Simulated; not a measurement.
The numbers below are computed, except where a source is named.
The radon ion Rn26+, 60 electrons, occupied as [Kr] 4d10 4f14.

Level of theory: Dirac Kohn-Sham, exchange-only PBE, spin-unpolarised, spherical densities, finite nucleus; Fermi nuclear charge, rms radius 5.6915 fm (a radial shooting solver on a logarithmic mesh with Libxc functionals).

Energy parts (eV):
part                   energy
total              -634517.11
kinetic             752602.20
electron-nucleus  -1574064.16
Hartree             197672.81
exchange            -10727.96

Orbitals (lengths in bohr, moments of r in powers of bohr; <r^-3> diverges for s and p1/2; r(max) is where P^2 peaks):
| orbital | occ. | eigenvalue (eV) | <r^2> | <r^-3> | r(max) | small-component weight |
|---|---|---|---|---|---|---|
| 1s1/2 | 2 | -99077.35 | 0.0003154 | - | 0.009126 | 1.09e-01 |
| 2s1/2 | 2 | -18599.93 | 0.004695 | - | 0.05365 | 2.54e-02 |
| 2p1/2 | 2 | -17935.39 | 0.003275 | - | 0.03888 | 2.55e-02 |
| 2p3/2 | 4 | -15182.09 | 0.004447 | 27730 | 0.04706 | 2.21e-02 |
| 3s1/2 | 2 | -5072.884 | 0.03031 | - | 0.1509 | 8.63e-03 |
| 3p1/2 | 2 | -4769.178 | 0.02738 | - | 0.1402 | 8.59e-03 |
| 3p3/2 | 4 | -4144.703 | 0.03359 | 6701 | 0.1566 | 7.59e-03 |
| 3d3/2 | 4 | -3648.758 | 0.02540 | 1185 | 0.1210 | 7.49e-03 |
| 3d5/2 | 6 | -3517.652 | 0.02707 | 945.8 | 0.1254 | 7.23e-03 |
| 4s1/2 | 2 | -1710.435 | 0.1413 | - | 0.3367 | 3.08e-03 |
| 4p1/2 | 2 | -1575.547 | 0.1417 | - | 0.3332 | 2.99e-03 |
| 4p3/2 | 4 | -1415.363 | 0.1693 | 1738 | 0.3652 | 2.62e-03 |
| 4d3/2 | 4 | -1195.780 | 0.1700 | 285.9 | 0.3538 | 2.43e-03 |
| 4d5/2 | 6 | -1165.350 | 0.1786 | 223.3 | 0.3631 | 2.34e-03 |
| 4f5/2 | 6 | -878.0313 | 0.1724 | 53.73 | 0.3125 | 2.02e-03 |
| 4f7/2 | 8 | -870.3260 | 0.1764 | 50.83 | 0.3166 | 1.99e-03 |
| 5s1/2 | 0 | -798.8117 | 0.5346 | - | 0.6809 | 1.17e-03 |
| 5p1/2 | 0 | -743.2378 | 0.5641 | - | 0.6966 | 1.11e-03 |
| 5p3/2 | 0 | -695.0610 | 0.6438 | 539.6 | 0.7503 | 1.02e-03 |

The highest occupied level is 4f7/2 at -870.33 eV. The density falls to 0.001 e/bohr^3 at r = 1.27 bohr.

The calculation behind this took 0.11 s of wall time on one thread (processor not recorded).
